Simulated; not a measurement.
Species: Ac22+. Configuration: [Kr] 4d10 4f14 5s2 5p5.

All-electron calculation, Dirac Kohn-Sham, BLYP, spin-unpolarised, spherical densities, finite nucleus; open shells fill j = l - 1/2 first; Fermi nuclear charge, rms radius 5.6697 fm. Program: a radial shooting solver on a logarithmic mesh with Libxc functionals.

Energy parts (eV):
part                       energy
total                  -696475.84
kinetic                 838748.29
electron-nucleus      -1749968.69
Hartree                 226505.55
exchange-correlation    -11761.00

Orbitals (lengths in bohr, moments of r in powers of bohr; <r^-3> diverges for s and p1/2; r(max) is where P^2 peaks; r(90%) holds 90 % of the orbital's charge):
| orbital | occ. | eigenvalue (eV) | <r^-3> | r(max) | r(90%) | <r^4> |
|---|---|---|---|---|---|---|
| 1s1/2 | 2 | -107287.1 | - | 0.008617 | 0.0265 | 2.337e-07 |
| 2s1/2 | 2 | -20208.94 | - | 0.05104 | 0.0938 | 0.00003221 |
| 2p1/2 | 2 | -19502.23 | - | 0.03671 | 0.0815 | 0.00001856 |
| 2p3/2 | 4 | -16250.89 | 31350 | 0.04526 | 0.0945 | 0.00003330 |
| 3s1/2 | 2 | -5415.290 | - | 0.1438 | 0.228 | 0.001146 |
| 3p1/2 | 2 | -5091.065 | - | 0.1333 | 0.220 | 0.0009760 |
| 3p3/2 | 4 | -4347.387 | 7678 | 0.1503 | 0.244 | 0.001495 |
| 3d3/2 | 4 | -3822.359 | 1363 | 0.1159 | 0.219 | 0.0009537 |
| 3d5/2 | 6 | -3668.655 | 1068 | 0.1205 | 0.226 | 0.001079 |
| 4s1/2 | 2 | -1712.676 | - | 0.3203 | 0.482 | 0.02337 |
| 4p1/2 | 2 | -1567.176 | - | 0.3163 | 0.485 | 0.02390 |
| 4p3/2 | 4 | -1374.634 | 2010 | 0.3495 | 0.534 | 0.03510 |
| 4d3/2 | 4 | -1139.342 | 333.2 | 0.3376 | 0.544 | 0.03704 |
| 4d5/2 | 6 | -1103.299 | 254.9 | 0.3472 | 0.558 | 0.04118 |
| 4f5/2 | 6 | -794.6167 | 62.19 | 0.2969 | 0.569 | 0.04355 |
| 4f7/2 | 8 | -785.3355 | 58.52 | 0.3011 | 0.576 | 0.04573 |
| 5s1/2 | 2 | -718.6196 | - | 0.6559 | 0.945 | 0.3524 |
| 5p1/2 | 2 | -659.8713 | - | 0.6721 | 0.978 | 0.4020 |
| 5p3/2 | 3 | -606.9666 | 566.7 | 0.7318 | 1.06 | 0.5470 |

The highest occupied level is 5p3/2 at -606.97 eV. The density falls to 0.001 e/bohr^3 at r = 1.64 bohr.

The run behind this took 0.16 s of wall time on one thread (processor not recorded).
